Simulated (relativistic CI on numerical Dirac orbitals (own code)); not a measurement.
Method of calculation: Dirac-Coulomb-Breit CI, separate exchange-only KLI orbitals for each configuration, model QED, unscaled Slater integrals (own radial code, finite nucleus).

The strongest absorption lines from the ground level of an ion, among the configurations computed and to levels below about 2870 eV (vacuum wavelength in nm, gf): 0.56552 (0.13), 0.76395 (0.85), 1.4370 (2), 3.0107 (1.6), 4.6691 (0.041).

Task: Which ion is it?
A. Lr65+
B. Lr67+
C. Mc79+
D. Pa55+

Result: B. Lr67+ has 36 electrons and the ground level 4s2 4p6 1S_0; the strongest line goes to 4s2 4p5 4d 3D°_1. The pattern of lines fixes the number of electrons, and along that sequence the line energies rise steadily with the charge (about as its square where n changes within one kind of shell, about linearly where n is kept but much faster in heavy ions where fine structure, which grows about as Z⁴, sets the gap, and irregularly where shells cross), which fixes Z. Configurations outside the model, such as inner-shell arrays, can give stronger lines. At this charge energies of transitions that change n are usually good to better than 1 %, and those within a shell (Δn = 0) to a few per cent.

LS names give the leading component of a level, which can be under half, so a name can repeat, a term be missing and a line seem to break the LS rules.

Cost: the run behind this needed 1 s of wall time on one thread of Intel Xeon 6975P-C (Granite Rapids). The host was shared with other jobs, which can slow a run.
